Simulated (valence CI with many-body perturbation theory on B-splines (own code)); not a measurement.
**E1 transitions of Bh92+**

Computed by configuration interaction combined with many-body perturbation theory (CI+MBPT): five valence electrons over a frozen Dirac-Fock core [Ne], radial functions for each j: 9 s, 9 p, 8 d, 6 f, 3 g, 1 h, with the one-electron correlation potential Σ1 (screened to all orders), the two-electron term Σ2, the three-electron term Σ3, Breit, model QED; selected single and double excitations, second order for the rest (own B-spline code, finite nucleus).

The last digits are not significant, and no measured levels were compared; by estimate large intervals hold to a few tenths of a per cent, small ones and those within an open d or f shell to about a per cent. Among the levels kept, up to 620 cm⁻¹ of a level comes from second order outside the variational space, and about a tenth of that is noise between levels of different J, which matters for small intervals.

Lines 101 to 150 of 224 in falling wavelength, among levels below 29325 × 10³ cm⁻¹, chosen from the strongest by gf and those to the six lowest levels. Wavelengths and rates use the calculated energies. Electric multipoles are in the length gauge, E1 and E2 with the static RPA response of the core. Weak lines are less certain than strong ones. Lines between different terms over intervals too small for the method are left out, as are lines whose strength nearly cancels. The highest levels of a list are the least certain.

Levels are named by their leading jj configuration (3d3/2^4 stands for four electrons in 3d with j = 3/2), which in mixed levels can hold well under half, so a name can repeat and another be missing. Letters in brackets count levels of one name in rising energy.

```csv
λ vac (Å),Upper,Lower,A (s⁻¹),S (a.u.)
16.50,(3s 3p1/2^2 3p3/2 3d5/2) J=7/2 [b],(3s^2 3p1/2 3p3/2 3d3/2) J=5/2 [b],1.57e+11,2.79e-03
16.24,(3s^2 3p1/2 3d3/2 3d5/2) J=1/2,(3s^2 3p1/2 3p3/2 3d3/2) J=1/2 [c],1.45e+11,6.11e-04
15.90,(3s^2 3p1/2 3d3/2 3d5/2) J=5/2 [b],(3s^2 3p1/2 3p3/2 3d3/2) J=5/2 [b],7.66e+10,9.12e-04
15.74,(3s^2 3p1/2 3p3/2 3d5/2) J=3/2 [a],(3s^2 3p1/2 3p3/2^2) J=1/2,1.31e+10,1.01e-04
15.67,(3s^2 3p1/2 3p3/2 3d5/2) J=7/2 [a],(3s^2 3p1/2 3p3/2^2) J=5/2,6.89e+09,1.05e-04
15.47,(3s 3p1/2^2 3p3/2 3d5/2) J=3/2 [a],(3s^2 3p1/2 3p3/2 3d3/2) J=3/2 [b],1.44e+11,1.05e-03
15.28,(3s 3p1/2^2 3p3/2 3d5/2) J=3/2 [a],(3s^2 3p1/2 3p3/2 3d3/2) J=1/2 [a],1.18e+11,8.29e-04
15.23,(3s^2 3p1/2 3p3/2 3d5/2) J=3/2 [a],(3s^2 3p1/2 3p3/2^2) J=5/2,1.70e+11,1.18e-03
15.13,(3s^2 3p1/2 3p3/2 3d5/2) J=5/2 [a],(3s^2 3p1/2 3p3/2^2) J=5/2,1.08e+12,1.11e-02
15.10,(3s^2 3p1/2 3d3/2 3d5/2) J=5/2 [a],(3s^2 3p1/2 3p3/2 3d3/2) J=7/2,5.37e+10,5.48e-04
15.07,(3s^2 3p1/2 3d3/2 3d5/2) J=7/2 [a],(3s^2 3p1/2 3p3/2 3d3/2) J=7/2,4.93e+11,6.67e-03
15.04,(3s^2 3p1/2 3d3/2 3d5/2) J=5/2 [c],(3s^2 3p1/2 3p3/2 3d3/2) J=3/2 [c],2.30e+12,2.32e-02
15.04,(3s 3p1/2^2 3p3/2 3d5/2) J=3/2 [a],(3s^2 3p1/2 3p3/2 3d3/2) J=3/2 [a],6.61e+11,4.44e-03
14.94,(3s^2 3p1/2 3p3/2 3d5/2) J=3/2 [a],(3s^2 3p1/2 3p3/2^2) J=3/2,1.50e+12,9.85e-03
14.84,(3s^2 3p1/2 3p3/2 3d5/2) J=5/2 [a],(3s^2 3p1/2 3p3/2^2) J=3/2,5.28e+11,5.11e-03
14.83,(3s 3p1/2^2 3p3/2 3d5/2) J=5/2,(3s 3p1/2^2 3p3/2^2) J=5/2,1.59e+12,1.54e-02
14.81,(3s^2 3p1/2^2 3d5/2) J=5/2,(3s^2 3p1/2^2 3p3/2) J=3/2,2.35e+12,2.26e-02
14.80,(3s 3p1/2^2 3p3/2 3d5/2) J=1/2,(3s^2 3p1/2 3p3/2 3d3/2) J=1/2 [b],1.65e+11,5.29e-04
14.80,(3s^2 3p1/2 3d3/2 3d5/2) J=5/2 [a],(3s^2 3p1/2 3p3/2 3d3/2) J=5/2 [a],6.52e+11,6.25e-03
14.79,(3s^2 3p1/2 3d3/2 3d5/2) J=3/2 [b],(3s^2 3p1/2 3p3/2 3d3/2) J=3/2 [c],5.73e+11,3.66e-03
14.79,(3s^2 3p1/2 3p3/2 3d5/2) J=3/2 [b],(3s^2 3p1/2 3p3/2^2) J=1/2,2.29e+12,1.46e-02
14.79,(3s 3p1/2^2 3p3/2 3d5/2) J=3/2 [b],(3s^2 3p1/2 3p3/2 3d3/2) J=3/2 [b],7.63e+10,4.87e-04
14.76,(3s^2 3p1/2 3d3/2 3d5/2) J=7/2 [a],(3s^2 3p1/2 3p3/2 3d3/2) J=5/2 [a],1.92e+12,2.44e-02
14.75,(3s 3p1/2^2 3p3/2 3d5/2) J=3/2 [b],(3s^2 3p1/2 3p3/2 3d3/2) J=1/2 [b],1.11e+12,7.01e-03
14.75,(3s^2 3p1/2 3d3/2 3d5/2) J=5/2 [b],(3s^2 3p1/2 3p3/2 3d3/2) J=3/2 [b],2.02e+12,1.92e-02
14.73,(3s^2 3p1/2 3d3/2 3d5/2) J=9/2,(3s^2 3p1/2 3p3/2 3d3/2) J=7/2,2.39e+12,3.78e-02
14.73,(3s^2 3p1/2 3p3/2 3d5/2) J=1/2,(3s^2 3p1/2 3p3/2^2) J=1/2,2.80e+12,8.82e-03
14.71,(3s^2 3p1/2 3d3/2 3d5/2) J=3/2 [a],(3s^2 3p1/2 3p3/2 3d3/2) J=3/2 [b],1.20e+12,7.52e-03
14.71,(3s^2 3p1/2 3p3/2 3d5/2) J=5/2 [b],(3s^2 3p1/2 3p3/2^2) J=5/2,7.78e+11,7.34e-03
14.68,(3s^2 3p1/2 3d3/2 3d5/2) J=3/2 [a],(3s^2 3p1/2 3p3/2 3d3/2) J=1/2 [b],4.69e+11,2.93e-03
14.65,(3s 3p1/2^2 3p3/2 3d5/2) J=1/2,(3s^2 3p1/2 3p3/2 3d3/2) J=1/2 [a],2.04e+12,6.34e-03
14.65,(3s^2 3p1/2 3d3/2 3d5/2) J=3/2 [b],(3s^2 3p1/2 3p3/2 3d3/2) J=1/2 [c],1.77e+12,1.10e-02
14.64,(3s 3p1/2^2 3p3/2 3d5/2) J=7/2 [a],(3s 3p1/2^2 3p3/2^2) J=5/2,2.49e+12,3.09e-02
14.61,(3s 3p1/2^2 3p3/2 3d5/2) J=3/2 [b],(3s^2 3p1/2 3p3/2 3d3/2) J=1/2 [a],9.23e+11,5.68e-03
14.61,(3s^2 3p1/2 3d3/2 3d5/2) J=5/2 [a],(3s^2 3p1/2 3p3/2 3d3/2) J=3/2 [a],2.25e+12,2.08e-02
14.59,(3s^2 3p1/2 3p3/2 3d5/2) J=7/2 [b],(3s^2 3p1/2 3p3/2^2) J=5/2,3.97e+12,4.87e-02
14.59,(3s^2 3p1/2 3d3/2 3d5/2) J=1/2,(3s^2 3p1/2 3p3/2 3d3/2) J=3/2 [b],4.65e+11,1.43e-03
14.56,(3s^2 3p1/2 3d3/2 3d5/2) J=1/2,(3s^2 3p1/2 3p3/2 3d3/2) J=1/2 [b],1.88e+12,5.73e-03
14.54,(3s^2 3p1/2 3d3/2 3d5/2) J=3/2 [a],(3s^2 3p1/2 3p3/2 3d3/2) J=1/2 [a],4.43e+11,2.68e-03
14.53,(3s^2 3p1/2 3d3/2 3d5/2) J=5/2 [b],(3s^2 3p1/2 3p3/2 3d3/2) J=5/2 [a],4.68e+11,4.26e-03
14.51,(3s 3p1/2^2 3p3/2 3d5/2) J=3/2 [a],(3s 3p1/2^2 3p3/2^2) J=5/2,3.31e+11,1.99e-03
14.50,(3s^2 3p1/2 3d3/2 3d5/2) J=3/2 [a],(3s^2 3p1/2 3p3/2 3d3/2) J=5/2 [a],2.98e+11,1.79e-03
14.45,(3s^2 3p1/2 3d3/2 3d5/2) J=5/2 [c],(3s^2 3p1/2 3p3/2 3d3/2) J=5/2 [b],2.64e+11,2.36e-03
14.44,(3s^2 3p1/2 3p3/2 3d5/2) J=5/2 [b],(3s^2 3p1/2 3p3/2^2) J=3/2,3.83e+12,3.42e-02
14.43,(3s 3p1/2^2 3p3/2 3d5/2) J=1/2,(3s^2 3p1/2 3p3/2 3d3/2) J=3/2 [a],2.34e+11,6.96e-04
14.43,(3s^2 3p1/2 3d3/2 3d5/2) J=7/2 [b],(3s^2 3p1/2 3p3/2 3d3/2) J=5/2 [b],2.41e+12,2.86e-02
14.41,(3s^2 3p1/2 3d3/2 3d5/2) J=1/2,(3s^2 3p1/2 3p3/2 3d3/2) J=1/2 [a],2.66e+11,7.86e-04
14.39,(3s 3p1/2^2 3p3/2 3d5/2) J=3/2 [b],(3s^2 3p1/2 3p3/2 3d3/2) J=3/2 [a],2.06e+11,1.21e-03
14.35,(3s^2 3p1/2 3d3/2 3d5/2) J=5/2 [b],(3s^2 3p1/2 3p3/2 3d3/2) J=3/2 [a],4.28e+11,3.74e-03
14.34,(3s^2 3p1/2 3p3/2 3d5/2) J=3/2 [b],(3s^2 3p1/2 3p3/2^2) J=5/2,3.22e+11,1.87e-03
```

The run behind this needed 2.8 min of wall time on one thread of Arm Neoverse V1. The host was shared, so the time is rough.
